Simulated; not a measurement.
C2H6FNSSi (`N=CC(F)([SiH3])S`), charge 0, multiplicity 1.

Task: Give a relaxed structure at PBE0-D4/def2-TZVP. (An estimate is asked.)

Result: Computed: 
Cartesian coordinates in Å:
```
N 1.2282 0.8554 -1.9997
C 0.1947 0.5962 -1.3298
C 0.0890 -0.4266 -0.2311
F 1.2997 -1.1010 -0.1184
Si -0.2785 0.4202 1.4480
S -1.2473 -1.5497 -0.6693
H 2.0004 0.2499 -1.7134
H -0.7242 1.1566 -1.5194
H -1.4531 1.3079 1.2787
H 0.9124 1.1990 1.8658
H -0.5753 -0.6549 2.4274
H -1.4459 -2.0532 0.5613
```
This is one stationary point; other conformers may exist.

Wall time of a run on this molecule (12 atoms): PBE0-D4/def2-TZVP relaxation, 31 s. It ran on one NVIDIA H100 GPU, with 2 threads of AMD EPYC 7R13. The host and GPU were shared, so the time is rough. The program was a development build.
